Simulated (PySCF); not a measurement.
Isomers of C5H4O3, one GFN2-xTB conformer each. Single-point energies are computed at PBE0/pcSseg-1 (PySCF, gas phase, no added dispersion term), electronic only.

Question: Rank them by PBE0/pcSseg-1 energy, lowest first (kJ/mol).
A. `[O:1]=[C:2]([OH:3])[c:4]1[cH:5][cH:6][o:7][cH:8]1` with O1–C2–O3–H 0°, O1–C2–C4–C5 180°
B. `[CH2:1]=[CH:2][C:3](=[O:4])[O:5][CH:6]=[C:7]=[O:8]` with C1–C2–C3–O4 0°, C2–C3–O5–C6 180°, C3–O5–C6–C7 180°
C. `[O:1]=[C:2]([OH:3])[c:4]1[cH:5][cH:6][cH:7][o:8]1` with O1–C2–O3–H 0°, O1–C2–C4–C5 0°
D. `[O:1]=[CH:2][O:3][C:4]1=[CH:5][C:6](=[O:7])[CH2:8]1` with O1–C2–O3–C4 0°, C2–O3–C4–C5 0°
E. `[O:1]=[CH:2][C@@H:3]1[CH:4]=[CH:5][O:6][C:7]1=[O:8]` with O1–C2–C3–C4 -5°
F. `[O:1]=[CH:2][C:3]1=[CH:4][O:5][CH:6]=[CH:7][O:8]1` with O1–C2–C3–C4 0°

Answer: A (0.0), C (3.1), E (78.2), D (136.2), B (183.9), F (221.5).

As drawn, the lowest has an aromatic ring, an O–H bond and a C(=O)–O unit, which the highest lacks; the highest has a C=C bond outside aromatic rings, which the lowest lacks. Neighbours about 10 kJ/mol apart or less (O=C(O)c1ccoc1 and O=C(O)c1ccco1) can change places with a better method, another conformer or zero-point energy. GFN2-xTB itself gives, in the same order: 0.0, 3.7, 88.3, 160.9, 195.5, 174.2. Both levels put the same isomer lowest; measured from each level's own lowest isomer, the values differ by up to 47.3 kJ/mol (O=CC1=COC=CO1: 174.2 against 221.5).

Q: Which frontier levels, dipoles and rotational constants go with these structures?

A: 
```json
{"SMILES": "O=C(O)c1ccoc1", "HOMO (eV, PBE0/pcSseg-1)": "-7.19", "LUMO (eV)": "-0.98", "dipole (D)": "2.01", "A, B, C (MHz)": "5363, 1559, 1208"}
{"SMILES": "O=C(O)c1ccco1", "HOMO (eV, PBE0/pcSseg-1)": "-7.22", "LUMO (eV)": "-1.34", "dipole (D)": "2.13", "A, B, C (MHz)": "5304, 1646, 1256"}
{"SMILES": "O=C[C@@H]1C=COC1=O", "HOMO (eV, PBE0/pcSseg-1)": "-7.66", "LUMO (eV)": "-1.37", "dipole (D)": "3.07", "A, B, C (MHz)": "3309, 2119, 1455"}
{"SMILES": "O=COC1=CC(=O)C1", "HOMO (eV, PBE0/pcSseg-1)": "-7.45", "LUMO (eV)": "-1.80", "dipole (D)": "4.10", "A, B, C (MHz)": "6449, 1246, 1051"}
{"SMILES": "C=CC(=O)OC=C=O", "HOMO (eV, PBE0/pcSseg-1)": "-6.89", "LUMO (eV)": "-1.91", "dipole (D)": "2.02", "A, B, C (MHz)": "9127, 891.4, 812.1"}
{"SMILES": "O=CC1=COC=CO1", "HOMO (eV, PBE0/pcSseg-1)": "-6.17", "LUMO (eV)": "-2.01", "dipole (D)": "3.45", "A, B, C (MHz)": "5099, 1632, 1236"}
```

Cost: 6 timed runs behind this (PBE0/pcSseg-1 NMR shielding; inputs of 12 atoms) took 14 to 55 s of wall time each (median 26 s), on one thread of various AMD EPYC, Arm Neoverse and Intel Xeon processors (where recorded). Some hosts were shared with other jobs.
